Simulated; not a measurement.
Hs XIV, configuration [Xe] 4f14 5d9 5f14 6s2 6p2 (not the ground configuration).

Calculated with a radial shooting solver on a logarithmic mesh with Libxc functionals: scalar-relativistic Kohn-Sham, PBE, spin-polarised, spherical densities, finite nucleus; open shells are filled with parallel spins first (spin-orbit coupling, left out, can overturn this in heavy ions); Fermi nuclear charge, rms radius 5.97 fm (estimated from 0.836 A^(1/3) + 0.57 fm).

Energy parts (eV):
part                       energy
total                 -1155633.75
kinetic                1484578.34
electron-nucleus      -3018057.82
Hartree                 394926.01
exchange-correlation    -17080.27

Orbitals (lengths in bohr, moments of r in powers of bohr; r(max) is where P^2 peaks; r(90%) holds 90 % of the orbital's charge):
| orbital | occ. | eigenvalue (eV) | r(max) | <r> | <r^2> | r(90%) |
|---|---|---|---|---|---|---|
| 1s up | 1 | -174358.9 | 0.005804 | 0.01051 | 0.0001598 | 0.0199 |
| 1s down | 1 | -174358.7 | 0.005804 | 0.01051 | 0.0001598 | 0.0199 |
| 2s up | 1 | -35049.17 | 0.03682 | 0.04408 | 0.002334 | 0.0696 |
| 2s down | 1 | -35048.74 | 0.03682 | 0.04408 | 0.002334 | 0.0696 |
| 2p up | 3 | -27060.26 | 0.03347 | 0.04358 | 0.002340 | 0.0717 |
| 2p down | 3 | -27059.81 | 0.03347 | 0.04358 | 0.002340 | 0.0717 |
| 3s up | 1 | -9458.090 | 0.1059 | 0.1147 | 0.01510 | 0.169 |
| 3s down | 1 | -9457.823 | 0.1059 | 0.1147 | 0.01510 | 0.169 |
| 3p up | 3 | -7313.809 | 0.1133 | 0.1231 | 0.01763 | 0.185 |
| 3p down | 3 | -7313.533 | 0.1133 | 0.1231 | 0.01763 | 0.185 |
| 3d up | 5 | -5907.579 | 0.09358 | 0.1133 | 0.01497 | 0.175 |
| 3d down | 5 | -5907.208 | 0.09358 | 0.1133 | 0.01497 | 0.175 |
| 4s up | 1 | -2802.051 | 0.2347 | 0.2448 | 0.06767 | 0.350 |
| 4s down | 1 | -2801.573 | 0.2348 | 0.2448 | 0.06767 | 0.350 |
| 4p up | 3 | -2106.712 | 0.2597 | 0.2718 | 0.08388 | 0.392 |
| 4p down | 3 | -2106.274 | 0.2597 | 0.2718 | 0.08387 | 0.391 |
| 4d up | 5 | -1570.798 | 0.2622 | 0.2806 | 0.09042 | 0.413 |
| 4d down | 5 | -1570.303 | 0.2622 | 0.2806 | 0.09039 | 0.413 |
| 4f up | 7 | -1057.956 | 0.2218 | 0.2676 | 0.08269 | 0.408 |
| 4f down | 7 | -1057.466 | 0.2219 | 0.2676 | 0.08265 | 0.407 |
| 5s up | 1 | -861.3000 | 0.4701 | 0.4864 | 0.2644 | 0.684 |
| 5s down | 1 | -859.9460 | 0.4700 | 0.4863 | 0.2643 | 0.684 |
| 5p up | 3 | -631.6068 | 0.5336 | 0.5575 | 0.3486 | 0.789 |
| 5p down | 3 | -630.1577 | 0.5336 | 0.5574 | 0.3483 | 0.788 |
| 5d up | 5 | -438.7997 | 0.5877 | 0.6295 | 0.4480 | 0.906 |
| 5d down | 4 | -437.2527 | 0.5877 | 0.6289 | 0.4471 | 0.905 |
| 6s up | 1 | -313.4211 | 0.9306 | 0.9705 | 1.043 | 1.35 |
| 6s down | 1 | -310.8563 | 0.9284 | 0.9688 | 1.041 | 1.35 |
| 5f up | 7 | -259.2164 | 0.6578 | 0.7507 | 0.6488 | 1.12 |
| 5f down | 7 | -257.3693 | 0.6571 | 0.7484 | 0.6447 | 1.12 |
| 6p up | 2 | -245.5575 | 1.092 | 1.141 | 1.441 | 1.59 |
| 6p down | 0 | -242.7076 | 1.090 | 1.142 | 1.444 | 1.59 |

The highest occupied level is 6p up at -245.56 eV. The density falls to 0.001 e/bohr^3 at r = 2.23 bohr. The spin density at the nucleus is -128.98 e/bohr^3 (1s -22.90, 2s -13.99, 3s 15.91, 4s 21.18, 5s -36.49, 6s -92.69). Summed over all electrons, <r^2> = 23.67 bohr^2, which gives a Langevin (diamagnetic) susceptibility term of -18.7 x 10^-6 cm^3/mol.

Timing: the run behind this took 0.42 s (wall time) on one thread (processor not recorded).
